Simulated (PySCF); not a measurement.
## Vertical excitation energies

C2H6O2Si.
InChI=1S/C2H6O2Si/c1-2-4-5-3/h2-3H,1,5H2

Method: PySCF, TDDFT wB97X-D/def2-SVPD, vertical, gas phase, core orbitals frozen in the response. Geometry: PBE0-D3(BJ)/def2-SVP, one conformer, isolated molecule. Torsions of this conformer, `[CH2:1]=[CH:2][O:3][SiH2:4][OH:5]`: C1–C2–O3–Si4 27°, C2–O3–Si4–O5 -68°, H–O5–Si4–O3 179°.

**Question.** Predict the UV-vis stick spectrum at this level.

**Answer.** 

```
state  E (eV)  λ (nm)       f  |μ| (D)   main configurations (H = HOMO, L = LUMO)
   S1    6.78   182.7   0.125     2.20                     H→L (62%), H→L+1 (29%)
   S2    7.00   177.0   0.056     1.46        H→L+1 (45%), H→L+2 (18%), H→L (12%)
   S3    7.29   170.1   0.116     2.05         H→L+2 (68%), H→L (12%), H→L+1 (8%)
   S4    7.63   162.4  0.0003     0.10                                H-1→L (76%)
   S5    7.72   160.7   0.037     1.12      H→L+4 (51%), H→L+3 (29%), H-1→L (10%)
   S6    8.10   153.0   0.019     0.79      H→L+5 (50%), H→L+3 (15%), H→L+6 (11%)
   S7    8.17   151.8   0.014     0.67      H→L+3 (29%), H→L+5 (23%), H→L+4 (21%)
   S8    8.27   150.0  0.0021     0.26  H-2→L+2 (34%), H-2→L (22%), H-2→L+1 (15%)
   S9    8.45   146.8  0.0075     0.48               H-1→L+1 (44%), H-1→L+3 (29%)
  S10    8.68   142.9   0.018     0.75        H→L+6 (60%), H→L+5 (9%), H→L+7 (8%)
```

Triplets (Tamm–Dancoff): T1 4.43 eV, H→L+2 (57%), H→L+1 (19%), H→L (13%); T2 6.86 eV, H→L+1 (32%), H→L+2 (26%), H→L (26%); T3 6.99 eV, H→L (42%), H→L+1 (31%), H→L+3 (10%); T4 7.34 eV, H-1→L (79%).

The lowest singlet lies at 6.78 eV (183 nm, vacuum ultraviolet) and is of moderate strength; its leading configuration is HOMO→LUMO (62%). The lowest level is also the most intense of those listed (f = 0.125). Löwdin shares by element: HOMO carbon 66%, oxygen 22% or more; LUMO oxygen 29% or more, silicon 28%, hydrogen 20% or more (atoms not listed hold the other 24%). The oscillator strengths of these states sum to 0.396; summed over the whole spectrum of an exact calculation they would give the number of electrons, 48 (Thomas–Reiche–Kuhn). Orbital energies (eV): HOMO-3 -12.19, HOMO-2 -11.49, HOMO-1 -10.78, HOMO -8.87, LUMO 1.67, LUMO+1 2.37, LUMO+2 2.45. Weighted by f, the mean energy of these states is 7.29 eV. No computed singlet lies in the visible range (380 to 750 nm); the lowest, at 183 nm, stands 3.52 eV above its violet end (3.26 eV). All these states lie below the vertical ionisation energy of 9.26 eV (ΔSCF). Singlets were solved by full linear response, triplets in the Tamm–Dancoff approximation.

Cost: the TDDFT wB97X-D/def2-SVPD run behind this (11 atoms in its input) took 26 s on one thread (processor not recorded).
